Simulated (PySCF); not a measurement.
Q: What does the PBE0-D3(BJ)/def2-SVP structure of RuCp(CO)2Cl (`[O+]#[C-]->[Ru+]1234([Cl])(<-[C-]#[O+])<-[cH]5[cH]->1[cH]->2[cH-]->3[cH]->45`) look like in three dimensions? (Singlet state.)

A: 
```xyz
16
C7H5ClO2Ru angstrom
Ru    -0.1256   -0.1105   -0.7085
C     -1.0920    0.1433    1.3073
C     -0.1129    1.1718    1.0849
C      1.1602    0.5479    0.9572
C      0.9781   -0.8704    1.0995
C     -0.4071   -1.1007    1.3106
H     -2.1606    0.2875    1.4528
H     -0.3037    2.2433    1.0494
H      2.1092    1.0604    0.8068
H      1.7563   -1.6300    1.0603
H     -0.8789   -2.0798    1.3806
C      1.1993   -0.1596   -2.0197
O      2.0376   -0.1858   -2.7968
C     -1.1891    0.9819   -1.7823
O     -1.8530    1.6663   -2.4126
Cl    -1.1521   -1.9994   -1.7233
```

Any rigid rotation of these coordinates is as good. Atoms count from 1 in this order. The C–Ru distances run from 1.865 Å (Ru1–C12) to 2.266 Å (Ru1–C6), a spread of 0.401 Å. Ru1 (ruthenium bonded to 7 C and Cl) has angles from 36.6° to 160.1°.

Bonds between heavy atoms (Å): Ru1–C2 2.250, Ru1–C3 2.205, Ru1–C4 2.205, Ru1–C5 2.250, Ru1–C6 2.266, Ru1–C12 1.865, Ru1–C14 1.865, Ru1–Cl16 2.377, C2–C3 1.437, C2–C6 1.420, C3–C4 1.423, C4–C5 1.437, C5–C6 1.420, C12–O13 1.143, C14–O15 1.143.

Theory: PySCF 2.14.0, PBE0-D3(BJ)/def2-SVP geometry optimisation, gas phase, def2 core potentials past Kr.

Point group: Cs (every atom within 0.08 Å of its image). Stationary, but not proved a minimum. Torsions: Ru1–C2–C3–Ru1 0°, Ru1–C2–C6–Ru1 0°, Ru1–C3–C4–Ru1 0°, Ru1–C4–C5–Ru1 0°, Ru1–C5–C6–Ru1 0°.

Hardware: Intel Xeon at 2.50 GHz, one thread, shared host with 64 logical CPUs at a one-minute load of 64. Cost: 26 min wall, 23 min CPU, 0.98 GiB resident at most. These figures are those of the optimisation.
